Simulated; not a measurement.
Trial structure: SiH2(Me)2, multiplicity 1.

```xyz
11

Si     0.1013    -0.6048    -0.4811
C      1.4643     0.6020    -0.0566
C     -1.5162    -0.0630     0.4838
H      0.4131    -1.9631    -0.1957
H     -0.1928    -0.4901    -1.9328
H      1.2179     1.6149    -0.3068
H      2.3700     0.3263    -0.5621
H      1.7019     0.5410     1.0368
H     -2.3212    -0.7503     0.2081
H     -1.8246     0.9241     0.2320
H     -1.4139    -0.1371     1.5744
```
Charge 0, spin multiplicity 1.

Q: Does this structure survive relaxation with PBE0/def2-TZVP, unrestricted, and what comes out?

A: After 6 energy evaluations the energy has fallen by 17.46 kJ/mol and the intended bonds are there, in a shape that is tetrahedral. The end point (C2v): minimum.

Final geometry:
Bonds (Å): Si1–C2 1.873, Si1–C3 1.873, Si1–H4 1.491, Si1–H5 1.491, C2–H6 1.093, C2–H7 1.092, C2–H8 1.093, C3–H9 1.092, C3–H10 1.093, C3–H11 1.093; angles (°): C2–Si1–C3 111.7, C2–Si1–H4 109.4, C2–Si1–H5 109.4, C3–Si1–H4 109.4, C3–Si1–H5 109.4, H4–Si1–H5 107.3, Si1–C2–H6 111.0, Si1–C2–H7 111.0, Si1–C2–H8 111.0, H6–C2–H7 107.9, H6–C2–H8 108.0, H7–C2–H8 107.9, Si1–C3–H9 111.0, Si1–C3–H10 111.0, Si1–C3–H11 110.9, H9–C3–H10 107.9, H9–C3–H11 107.9, H10–C3–H11 108.0.

No other multiplicity that converged ends lower. At the end point <S²> = 0.00. Bonds are judged by distance (1.2 times the sum of covalent radii, 1.32 for bridging hydrogen, 1.5 where pieces are held stiffly; atoms across a flat four-ring of two O, N, S or halogen bridges, and doubly bridged s-block atoms, are not joined).
